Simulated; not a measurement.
Reactions of C$_{2}$H$_{10}$OSi$_{2}$, SMILES `C[SiH2]C[SiH2]O`.

Gas-phase electronic energies from the program, PBE0-D4/def2-TZVP geometries. CCSD(T)/CBS adds triple-zeta CCSD(T) − MP2 to the extrapolated MP2 energy (def2 sets, frozen cores). This one scheme is used for every species. DFT in def2-TZVPP. No spin–orbit coupling; open shells (•) take unrestricted orbitals. def2 core potentials past Kr. For Ga, Ge, Te, Ti outer-core shells are correlated without core-valence functions, which leaves a few kJ/mol of doubt a bond. Scalar relativity is left out up to krypton. One conformer a species, not always the lowest.

```json
{"reaction": "`C[SiH2]C[SiH2]O` + H–F → `C[SiH2]C[SiH2]F` + H₂O", "CCSD(T)/CBS(def2) (kJ/mol)": "?"}
{"reaction": "`C[SiH2]C[SiH2]O` + `[SH][Ti]([Cl])([Cl])[Cl]` → `C[SiH2][S][Ti]([Cl])([Cl])[Cl]` + `C[SiH2]O`", "CCSD(T)/CBS(def2) (kJ/mol)": "-80"}
{"reaction": "`C[SiH2]C[SiH2]O` + `NB(O)F` → `C[SiH2]OB(N)F` + `C[SiH2]O`", "CCSD(T)/CBS(def2) (kJ/mol)": "-100"}
{"reaction": "`C[SiH2]C[SiH2]O` → `CO[SiH](C)[SiH3]`", "CCSD(T)/CBS(def2) (kJ/mol)": "?"}
{"reaction": "`C[SiH2]C[SiH2]O` → `[CH2][SiH2]O`• + `C[SiH2]`•", "CCSD(T)/CBS(def2) (kJ/mol)": "391"}
{"reaction": "`C[SiH2]C[SiH2]O` + `[BH2][GaH][CH3]` → `[BH2][GaH][SiH2]C` + `CC[SiH2]O`", "CCSD(T)/CBS(def2) (kJ/mol)": "34"}
{"reaction": "`C[SiH2]C[SiH2]O` → `[CH3]`• + `O[SiH2]C[SiH2]`•", "CCSD(T)/CBS(def2) (kJ/mol)": "?"}
{"reaction": "`C[SiH2]C[SiH2]O` + `O[SiH3]` → `C[SiH2]O[SiH3]` + `C[SiH2]O`", "CCSD(T)/CBS(def2) (kJ/mol)": "-107"}
{"reaction": "`C[SiH2]C[SiH2]O` + `[SH][GeH3]` → `O[SiH2][S][GeH3]` + `C[SiH2]C`", "CCSD(T)/CBS(def2) (kJ/mol)": "-66"}
{"reaction": "`C[SiH2]C[SiH2]O` + H₂Te → `C[SiH2][TeH]` + `C[SiH2]O`", "CCSD(T)/CBS(def2) (kJ/mol)": "-60"}
```

Question: Fill in the missing values. (Estimate.)

Answer: The calculation gave: `C[SiH2]C[SiH2]O` + H–F → `C[SiH2]C[SiH2]F` + H₂O: -47.6 kJ/mol; `C[SiH2]C[SiH2]O` → `CO[SiH](C)[SiH3]`: +107.5 kJ/mol; `C[SiH2]C[SiH2]O` → `[CH3]`• + `O[SiH2]C[SiH2]`•: +397.1 kJ/mol.

Largest T1 diagnostic: 0.026, for `[SH][Ti]([Cl])([Cl])[Cl]`, so its coupled-cluster energy is less sure.

Wall-clock times of runs on species here (2 to 15 atoms): PBE0-D4/def2-TZVPP single point (24 runs), 0.15 to 8.6 s each on 2 to 4 threads, plus one NVIDIA H100 GPU for 4 of the runs; PBE0-D4/def2-TZVP vibrational analysis (19 runs), 0.8 s to 6.1 min each on 2 to 4 threads, plus one NVIDIA H100 GPU for one of the runs. They ran on various AMD EPYC, Arm Neoverse and Intel Xeon processors (where recorded). Some hosts and some GPUs were shared, and the program was a development build.
